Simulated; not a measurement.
```yaml
crystal:
  periodic: [false, false, false]
  atoms:
    - {symbol: B, position_ang: [-0.973092, -0.066783, 1.856600]}
    - {symbol: N, position_ang: [-0.031222, -0.504254, 0.928429]}
    - {symbol: C, position_ang: [1.103063, -1.323492, 1.339630]}
    - {symbol: Si, position_ang: [-0.092404, -0.114521, -0.790475]}
    - {symbol: C, position_ang: [1.343096, 0.994622, -1.235960]}
    - {symbol: C, position_ang: [-1.713080, 0.663763, -1.265919]}
    - {symbol: H, position_ang: [-1.892892, 0.611642, 1.499566]}
    - {symbol: H, position_ang: [-0.851079, -0.375532, 3.010587]}
    - {symbol: H, position_ang: [2.052586, -0.805417, 1.171459]}
    - {symbol: H, position_ang: [1.025992, -1.556084, 2.402007]}
    - {symbol: H, position_ang: [1.133039, -2.262768, 0.778170]}
    - {symbol: H, position_ang: [0.077093, -1.413324, -1.507865]}
    - {symbol: H, position_ang: [1.269084, 1.951683, -0.712762]}
    - {symbol: H, position_ang: [2.303045, 0.540824, -0.979444]}
    - {symbol: H, position_ang: [1.350269, 1.195831, -2.310638]}
    - {symbol: H, position_ang: [-1.847599, 1.638509, -0.793032]}
    - {symbol: H, position_ang: [-2.558466, 0.031798, -0.987976]}
    - {symbol: H, position_ang: [-1.735134, 0.805002, -2.350379]}
basis:
  gaussian: {orbitals: ANO-RCC-VTZP}
hamiltonian: {xc: {name: PBEsol}}
```

```sh
$ dft run in.yaml --threads 4 --pin off --events-out ev --progress --plain --max-ram 11315MiB
```

Output, abridged:

```
Functional definition: PBEsol
2191 factors; their error is unknown
mean field evaluation 1: about -13299.1614 eV, gradient 1.0e2 eV
mean field evaluation 2: about -13249.5787 eV, gradient 1.6e2 eV
mean field evaluation 4: about -13322.6789 eV, gradient 1.6e1 eV
mean field evaluation 8: about -13323.1913 eV, gradient 2.9e-1 eV
mean field evaluation 16: about -13323.1383 eV, gradient 4.0e-4 eV
mean field -13323.13828546 eV, -489.6163012432 hartree, gradient 4.3e-5 eV, S^2 0.000000; 0 other end points of the search recorded, 0 dependent functions left out
reference -13323.13836343 eV, -489.6163041084 hartree; 28, 28 occupied and 324, 324 virtual orbitals, 2191 factors
Total energy: -13323.13836343 eV, -489.6163041084 hartree
Relativity: scalar
```

It took 8.5 s on 4 threads of an Arm Neoverse V2 on a shared host, with 0.91 GiB of host memory at the peak.
